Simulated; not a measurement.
Reactions of `N#CBF`.

Isolated molecules relaxed with PBE0-D4/def2-TZVP; ΔE leaves out vibrations. CCSD(T)/CBS is the MP2 limit (def2-TZVPP, def2-QZVPP) plus CCSD(T) − MP2 in def2-TZVPP, frozen cores. Small cases extrapolate CCSD(T) itself. DFT in def2-TZVPP. For Ge, Se outer-core shells are correlated without core-valence functions, which leaves a few kJ/mol of doubt a bond. Scalar relativity is left out up to krypton. One conformer a species, not always the lowest. Close contacts that the SMILES don't draw, and that count in the energies: F···Al 2.04 Å in `[OH][AlH][S]BF`.

```tsv
reaction	ωB97X-V (kJ/mol)	PBE0-D4 (kJ/mol)	B2PLYP (kJ/mol)
`N#CBF` + NH₃ → `N#CN` + `BF`	78	75	84
`N#CBF` + H₂Se → `FB[SeH]` + `C#N`	-29	-33	-28
`N#CBF` + `[OH][AlH][SH]` → `[OH][AlH][S]BF` + `C#N`	-50	-50	-43
`N#CBF` + `N[SiH3]` → `FBN[SiH3]` + `C#N`	-93	-92	-92
`N#CBF` + `C1[SiH2]S1` → `N#C[SiH]1CS1` + `BF`	10	11	10
`N#CBF` + `[NH2][GeH2][OH]` → `[NH2][GeH2][O]BF` + `C#N`	-127	-123	-127
`N#CBF` + `C=C(N)[SiH3]` → `C=C([SiH3])NBF` + `C#N`	-94	-94	-92
`N#CBF` + HCl → `N#CBCl` + H–F	51	42	51
`N#CBF` + H₂ → `BC#N` + H–F	119	114	120
`N#CBF` + `C[SeH]` → `C[Se]BF` + `C#N`	-32	-37	-31
```

Problem. Give the CCSD(T)/CBS values in the same order. (An estimate is asked.)

Solution. Computed: 91, -34, -54, -95, 8, -126, -98, 45, 115, -38 kJ/mol.

Largest T1 diagnostic: 0.015, for `N#CBF`.

Extrapolated directly: `N#CBF` + NH₃ → `N#CN` + `BF`; `N#CBF` + H₂ → `BC#N` + H–F.

Wall-clock times of runs on species here (2 to 13 atoms): PBE0-D4/def2-TZVPP single point (24 runs), 0.05 to 4.5 s each; PBE0-D4/def2-TZVP vibrational analysis (23 runs), 0.15 s to 3 min each. They ran on 2 to 4 threads of various AMD EPYC, Arm Neoverse and Intel Xeon processors (where recorded). Some hosts were shared with other jobs. The program was a development build.
